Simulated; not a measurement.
A set of 12 reactions (atomization), with CCSD(T)/CBS values in kJ/mol:

| reaction | ΔE |
| --- | --- |
| `[AlH2][SiH]([SiH3])O[SiH3]` → Al• + 9 H• + O• + 3 Si• | 4226.7 |
| `C=C(F)BO` → B• + 2 C• + F• + 4 H• + O• | 3767.2 |
| `[SH][Sn]([SH])([SH])[SH]` → 4 H• + 4 S• + Sn• | 2536.1 |
| `N#C/C=C/C#N` → 4 C• + 2 H• + 2 N• | 3981.7 |
| `CC1CCC(=O)O1` → 5 C• + 8 H• + 2 O• | 6479.6 |
| `FB(F)C1CC1` → B• + 3 C• + 2 F• + 5 H• | 4824.7 |
| `C[CH2][Ga]([F])[SH]` → 2 C• + F• + Ga• + 6 H• + S• | 3935.9 |
| `[AlH2][BH]Cl` → Al• + B• + Cl• + 3 H• | 1640.2 |
| `F[Si](F)(I)I` → 2 F• + 2 I• + Si• | 1757.3 |
| `C=NB(C)F` → B• + 2 C• + F• + 5 H• + N• | 4160.1 |
| `C[SiH](O)N[SiH2]O` → C• + 9 H• + N• + 2 O• + 2 Si• | 5606.7 |
| `C/C(Cl)=C/CO` → 4 C• + Cl• + 7 H• + O• | 5169.5 |

Gas-phase electronic energies from the program, PBE0-D4/def2-TZVP geometries. CCSD(T)/CBS is the MP2 limit (def2-TZVPP, def2-QZVPP) plus CCSD(T) − MP2 in def2-TZVPP, frozen cores. This one scheme is used for every species, atoms too. Double bonds are as drawn, so ΔE can hold a change between cis and trans. Functionals use def2-TZVPP. B3LYP here is the variant with VWN-RPA as its local correlation; programs differ in this. No spin–orbit coupling; open shells (•) take unrestricted orbitals. Spin–orbit coupling would lower the free atoms: a little for Al, B, C, Cl, F, O, S, Si; clearly for Ga; strongly for I, Sn. def2 core potentials past Kr. For Ga, I, Sn outer-core shells are correlated without core-valence functions, so the limit isn't a true one: a few kJ/mol of doubt a bond, and 10 to 20 or more in all where bonds break to atoms. Scalar relativity is left out up to krypton. One conformer a species, not always the lowest.

Question: Give the mean, mean absolute and largest difference (level minus CCSD(T)/CBS, kJ/mol) for: PBE-D4, ωB97X-V, ωB97M-V, B2PLYP, r2SCAN, PBE0, B3LYP, MP2/def2-TZVPP, SCS-MP2/def2-TZVPP, CCSD/def2-TZVPP, MP2/def2-QZVPP, SCS-MP2/def2-QZVPP, HF/CBS(def2), MP2/CBS(def2). (Estimate.)

Answer: The calculation gave: 
| level | mean | mean absolute | largest |
| --- | --- | --- | --- |
| PBE-D4 | 87.0 | 100.2 | 247.4 |
| ωB97X-V | 9.8 | 15.1 | -32.0 |
| ωB97M-V | 9.8 | 22.2 | -44.2 |
| B2PLYP | -45.7 | 48.6 | -99.9 |
| r2SCAN | 7.5 | 25.0 | 42.5 |
| PBE0 | -13.2 | 51.6 | -121.3 |
| B3LYP | -46.8 | 53.1 | -111.5 |
| MP2/def2-TZVPP | -22.0 | 42.5 | -130.9 |
| SCS-MP2/def2-TZVPP | -54.2 | 55.0 | -105.6 |
| CCSD/def2-TZVPP | -174.7 | 174.7 | -262.2 |
| MP2/def2-QZVPP | 42.6 | 56.3 | 120.1 |
| SCS-MP2/def2-QZVPP | 17.7 | 24.2 | 85.2 |
| HF/CBS(def2) | -1087.5 | 1087.5 | -1775.5 |
| MP2/CBS(def2) | 86.8 | 89.3 | 168.4 |

The largest T1 diagnostic in the set is 0.018, for Al• (customary mark 0.045).

CCSD(T)/CBS is a level of theory with its own doubt, and the functionals carry their triple-zeta basis error, so these figures describe this set and don't rank the functionals.

Wall times of runs on species here (5 to 15 atoms): PBE-D4/def2-TZVPP single point (12 runs), 1.7 to 7.5 s each on 2 to 8 threads, plus one NVIDIA H100 GPU for 3 of the runs; wB97X-V/def2-TZVPP single point (12 runs), 4.2 to 12 s each on 2 to 8 threads, plus one NVIDIA H100 GPU for 3 of the runs; B97M-V/def2-TZVPP single point (10 runs), 6.5 to 15 s each on 2 to 8 threads, plus one NVIDIA H100 GPU for one of the runs; MP2/def2-QZVPP single point (12 runs), 4.5 to 37 s each on 2 to 8 threads, plus one NVIDIA H100 GPU for 3 of the runs; PBE0-D4/def2-TZVP relaxation (12 runs), 15 to 67 s each on 2 to 8 threads, plus one NVIDIA H100 GPU for 3 of the runs; PBE0-D4/def2-TZVP vibrational analysis (10 runs), 46 s to 3.8 min each on 2 to 8 threads, plus one NVIDIA H100 GPU for one of the runs. They ran on various AMD EPYC, Arm Neoverse and Intel Xeon processors. The hosts and some GPUs were shared, so the times are rough. The program was a development build.
